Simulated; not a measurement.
Stretching the B1–H2 bond in BH5O (SMILES B.O) (multiplicity 1 held, fragments rigid). Energies count from the point at 1.199 Å.
Geometry at that point (charge 0, multiplicity 1):
```xyz
7

B      0.8751     0.0707     0.3783
H      1.2551    -1.0667     0.3823
H      1.3918     0.7923    -0.4363
H      0.6617     0.5639     1.4504
O     -0.7315    -0.1139    -0.2325
H     -0.6894    -0.4888    -1.1221
H     -1.1429     0.7573    -0.3059
```

R- and RO- levels are restricted; in cc, def2 and unpolarised 6-31G sets they are followed outwards from rest. U- levels take the lowest unrestricted solution at each point, which mixes spins at long bonds. Curves can end on different states.

Cores are frozen in the correlated methods.

Programs: an electronic-structure code (Gaussian orbitals).

### Question
What energy at R = 3.838 Å does R-SCS-MP2/cc-pVTZ give?

### Answer
140.6 kcal/mol

### Question
Estimate the energy at R = 3.838 Å that U-HF/cc-pVTZ returns for this input.

### Answer
87.5 kcal/mol

### Question
What is the computed energy at R = 3.838 Å (U-B3LYP/cc-pVTZ)?

### Answer
108.2 kcal/mol

Doubts at one or more of the structures used: a spin-contaminated determinant (U-HF/cc-pVTZ, U-B3LYP/cc-pVTZ); a restricted determinant that unrestricted orbitals would lower (R-SCS-MP2/cc-pVTZ).

The program is an electronic-structure code.
